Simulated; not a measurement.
Basis sets compared for cis-[Cr(CN)2(en)2]+ (C₆H₁₆CrN₆⁺). Total charge 1; quartet. Geometry r2SCAN-D4/def2-SVP. The program on 2 threads of AMD EPYC 7R13 on a shared host and a share (18 GiB) of an NVIDIA H100 80GB HBM3; times are rough, and most runs start from earlier orbitals.

| atom | x (Å) | y (Å) | z (Å) |
| --- | --- | --- | --- |
| Cr1 | 0.4964 | -0.3711 | 0.0917 |
| C2 | 1.4592 | -0.9312 | 1.7497 |
| N3 | 1.9381 | -1.1382 | 2.7986 |
| C4 | 1.6524 | -1.3955 | -1.1747 |
| N5 | 2.2119 | -1.9658 | -2.0315 |
| N6 | -0.5810 | 0.9906 | 1.3880 |
| C7 | 0.3642 | 2.0881 | 1.7365 |
| C8 | 1.1189 | 2.4987 | 0.4863 |
| N9 | 1.7549 | 1.2922 | -0.0912 |
| H10 | -1.4457 | 1.3876 | 1.0073 |
| H11 | -0.8508 | 0.5004 | 2.2462 |
| H12 | -0.1568 | 2.9502 | 2.1833 |
| H13 | 1.0633 | 1.6874 | 2.4874 |
| H14 | 0.4273 | 2.9137 | -0.2672 |
| H15 | 1.8573 | 3.2843 | 0.7169 |
| H16 | 2.5828 | 1.0211 | 0.4529 |
| H17 | 2.0971 | 1.4538 | -1.0428 |
| N18 | -0.7859 | -2.0167 | 0.2702 |
| C19 | -1.9468 | -1.8797 | -0.6394 |
| C20 | -1.4640 | -1.2656 | -1.9398 |
| N21 | -0.7562 | 0.0094 | -1.6350 |
| H22 | -0.1939 | -2.8072 | -0.0115 |
| H23 | -1.0710 | -2.2210 | 1.2323 |
| H24 | -2.4420 | -2.8471 | -0.8252 |
| H25 | -2.6878 | -1.2238 | -0.1506 |
| H26 | -0.7352 | -1.9324 | -2.4269 |
| H27 | -2.3027 | -1.1112 | -2.6378 |
| H28 | -1.4380 | 0.7685 | -1.5398 |
| H29 | -0.1661 | 0.2602 | -2.4340 |

Single mean-field runs in def2-TZVP are fitted with def2-universal-jkfit.

```json
{"level": "PBE-D4/def2-SVP", "functions": "279", "energy (Eh)": "-1609.6829", "HOMO (eV)": "-9.42", "LUMO (eV)": "-6.91", "wall time": "8 s"}
{"level": "PBE0-D4/def2-SVP", "functions": "279", "energy (Eh)": "-1609.7340", "HOMO (eV)": "-11.56", "LUMO (eV)": "-5.45", "wall time": "8 s"}
```

Estimate the rows for PBE-D4/def2-TZVP (with forces), PBE0-D4/def2-TZVP.


```
                         level  functions  energy (Eh)  HOMO (eV)  LUMO (eV)  wall time
PBE-D4/def2-TZVP (with forces)        513   -1610.4594      -9.48      -6.99       16 s
             PBE0-D4/def2-TZVP        513   -1610.5011     -11.58      -5.47       11 s
```
